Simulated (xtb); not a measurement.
CH3Cl2Si (SMILES C[Si](Cl)Cl), doublet, geometry from GFN2-xTB; GFN2-xTB with ALPB(water) in xtb.

This input is right and runs as meant.

xtb was given this input:
```
$ xtb mol.xyz --gfn 2 --chrg 0 --uhf 1 --alpb water --json

# file mol.xyz
7

C     -2.01893835    -0.48835810    -0.00921030
Si    -0.23081554    -0.09736185    -0.53333853
Cl     1.04857991    -1.42708373     0.33708838
Cl     0.27405550     1.77962342     0.08689332
H     -2.11035886    -0.42589345     1.07439724
H     -2.30897346    -1.48877870    -0.31358728
H     -2.72042203     0.21471190    -0.44649774
```

It converges to -14.52646 Eh.

Edit:
```diff
-$ xtb mol.xyz --gfn 2 --chrg 0 --uhf 1 --alpb water --json
+$ xtb mol.xyz --gfn 3 --chrg 0 --uhf 1 --alpb water --json
```

Problem. Predict the outcome of the edited job.

Solution. --gfn 3 names no method. The program accepts it and gives the same energy as the correct input, -14.52646 Eh, so here the slip does no harm.

Edit:
```diff
 # file mol.xyz
-7
+6
-H     -2.11035886    -0.42589345     1.07439724
```

Problem. Predict the outcome of the edited job.

Solution. The line of atom 5 (H) was lost. The run ends without an error, but with the wrong result: -13.98212 Eh against -14.52646 Eh for the correct input (341.6 kcal/mol). Signs: gap 1.85 eV in place of 3.85 eV; gradient norm 0.097 Eh/bohr in place of 0.012 Eh/bohr.

Edit:
```diff
-Cl     1.04857991    -1.42708373     0.33708838
+Cl    1,04857991   -1.42708373    0.33708838
```

Problem. What does the program do after this edit?

Solution. A coordinate of atom 3 has a decimal comma. The run ends without an error, but with the wrong result: -14.52585 Eh against -14.52646 Eh for the correct input (0.383 kcal/mol). Signs: gap 3.91 eV in place of 3.85 eV; gradient norm 0.020 Eh/bohr in place of 0.012 Eh/bohr.

Edit:
```diff
-$ xtb mol.xyz --gfn 2 --chrg 0 --uhf 1 --alpb water --json
+$ xtb mol.xyz --gfn 2 --chrg 0 --uhf 1 --alpb actonitrile --json
```

Problem. What does the program do after this edit?

Solution. The solvent name is misspelt. The program stops before any SCF cycle: `-1- solv_model_loadInternalParam: solvent: 'actonitrile' is not parametrized`.
